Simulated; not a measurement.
Q: Successive ionisation energies (eV) of one element, from differences of total energies of ions in their ground configurations, starting at charge 88: 13292.9, 15415.5, 15632.1, 16103.8, 16300.3, 32467, 32956, 33448, 33939, 41804, 42457, 43355, 43842, 171212, 173150. All-electron calculation, Dirac Kohn-Sham, PBE, spin-unpolarised, spherical densities, finite nucleus; open shells fill j = l - 1/2 first; Fermi nuclear charge, rms radius 5.95 fm (estimated from 0.836 A^(1/3) + 0.57 fm). Program: a radial shooting solver on a logarithmic mesh with Libxc functionals. Which element is it?

A: Lawrencium (Z = 103). The first species listed is Lr88+ in [Ne] 3s2 3p3, the last Lr102+ in 1s1.

Time and hardware: 15 timed runs behind this needed 0.02 to 0.07 s of wall time each (median 0.04 s), on one thread (processor not recorded).
